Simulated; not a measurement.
# Which method gave which barrier?

Saddle point of CH9NOSi, singlet (CH₇NOSi ([CH3][NH][SiH2][OH]) + H₂ → CH₇NOSi ([CH3][NH2][SiH2][O]) + H₂; bonds formed: N2–H7, H8–H13; bonds broken: O6–H13, H7–H8), PBE0-D4/def2-TZVP structure:

| atom | x (Å) | y (Å) | z (Å) |
| --- | --- | --- | --- |
| Si1 | -1.2708 | 0.6872 | 0.2784 |
| N2 | -0.0106 | -0.6586 | 0.0508 |
| C3 | 0.7662 | -0.6328 | -1.1944 |
| H4 | -2.4214 | -0.0320 | 0.8935 |
| H5 | -1.6384 | 1.1112 | -1.1008 |
| O6 | -0.4648 | 1.7152 | 1.1689 |
| H7 | 0.6910 | -0.2998 | 0.9027 |
| H8 | 1.2823 | 0.4187 | 1.7162 |
| H9 | -0.3520 | -1.5915 | 0.2541 |
| H10 | 1.5558 | -1.3848 | -1.1679 |
| H11 | 0.1261 | -0.8051 | -2.0607 |
| H12 | 1.2289 | 0.3499 | -1.2907 |
| H13 | 0.5076 | 1.1220 | 1.5500 |

Computed with an electronic-structure code (basis: def2-TZVPP, with def2-QZVPP for the basis limit); correlated methods freeze the cores. Extrapolation: Hartree–Fock as exp(−7.88 √X), correlation as X^−2.97. Four methods, as single points on the PBE0-D4 structures, gave these electronic barriers from the start structure: 35.38, 39.95, 46.03, 61.00 kcal/mol.

(1) The methods were, in alphabetical order, CCSD(T), HF, PBE-D4, PBE0-D4. Which gave which? (A judgement: the text doesn't fix the answer.)

No T1 diagnostic of these runs exceeds 0.014.

Results:

(1) By the calculation: PBE-D4 35.38; PBE0-D4 39.95; CCSD(T) 46.03; HF 61.00 kcal/mol. For comparison, CCSD(T) at an estimated basis limit (MP2 extrapolated from triple and quadruple zeta, plus CCSD(T) − MP2 in triple zeta) gives 46.30 kcal/mol.

Labels in which every atom is bracketed show which atoms are joined, not bond orders.

For scale, one of the runs: CCSD(T)/def2-TZVPP, 261 basis functions, launched by `dft run in.yaml --threads 4 --pin off --events-out ev --progress --plain --max-ram 9574MiB`. Time: 2.8 min of wall clock on 4 CPU threads of an Arm Neoverse V1; the host was shared. Peak host memory: 6.3 GiB.
